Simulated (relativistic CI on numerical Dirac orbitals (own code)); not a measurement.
Slater and spin-orbit integrals, Ac

Calculated at this level of theory: Dirac-Coulomb-Breit CI, orbitals from a KLI potential per configuration, model QED, valence Slater integrals scaled by 0.85, P86 correlation energy added to each configuration (own radial code, finite nucleus).

Slater integrals F^k, G^k are unscaled and averaged over j, outside the closed core [Rn]; ζ comes from projecting the Hamiltonian with its Breit term on Σ l·s of the shell.

- 6d7s²: ζ(6d) = 613.02 cm⁻¹; <r>(6d) = 3.765, <r^2>(6d) = 17.13 (bohr units).
- 6d²7s: F^2(6d,6d) = 25941, F^4(6d,6d) = 16717, ζ(6d) = 488.62, G^2(6d,7s) = 19770 cm⁻¹; <r>(6d) = 3.851, <r^2>(6d) = 17.95, <r>(7s) = 4.511, <r^2>(7s) = 23.01 (bohr units).
- 6d7s7p: ζ(6d) = 790.17, G^2(6d,7s) = 20024, F^2(6d,7p) = 14555, G^1(6d,7p) = 11268, G^3(6d,7p) = 7716.8, G^1(7s,7p) = 19358, ζ(7p) = 2235.9 cm⁻¹; <r>(6d) = 3.542, <r^2>(6d) = 15, <r>(7s) = 4.358, <r^2>(7s) = 21.47, <r>(7p) = 6.31, <r^2>(7p) = 45.46 (bohr units).

Q: Give the Racah parameters of the d shell in 6d²7s.

A: B = F²/49 − 5F⁴/441 = 340 cm⁻¹ and C = 35F⁴/441 = 1327 cm⁻¹; values fitted to spectra at such low charge are typically 15 to 30 % smaller.

In this model ζ of a weakly bound d, f or g electron outside closed shells comes out too small, for d by up to a factor of two or three and at times with the wrong sign; that of an outer p electron is too small as well.

Correlation outside the listed configurations is missing or only estimated: errors of thousands of cm⁻¹ between configurations and terms are usual at this charge. Rates and lifetimes follow the computed energies and can be off by large factors. The fine structure of a lone outer electron comes out too small, for d and f at times inverted, and misplaced configurations move strength between like terms. 22 of the 30 excited levels that our extract of the measured tables holds in this range could be paired (the sources list more); they are missed by 2203 cm⁻¹ on average and 4646 at most, and levels without a partner can miss by more.

Averages of the first 10 configurations, taken without configuration mixing, which lowers the lowest level and can move excited configurations by several eV; other configurations of the list can lie among them:

| Configuration | Parity | States | Average energy above the lowest level (eV) |
| --- | --- | --- | --- |
| 6d7s² | even | 10 | 0.7 |
| 6d²7s | even | 90 | 2.1 |
| 6d7s7p | odd | 120 | 2.8 |
| 6d²7p | odd | 270 | 4.5 |
| 7s²7p | odd | 6 | 1.8 |
| 6d³ | even | 120 | 4.0 |
| 6d7s7d | even | 200 | 4.9 |
| 7s²8p | odd | 6 | 4.2 |
| 7s²6f | odd | 14 | 5.3 |
| 7s²8s | even | 2 | 3.6 |

Time and hardware: the calculation behind this took 3.8 s (wall time) on one thread of Arm Neoverse V1. The host was shared, so the time is rough.
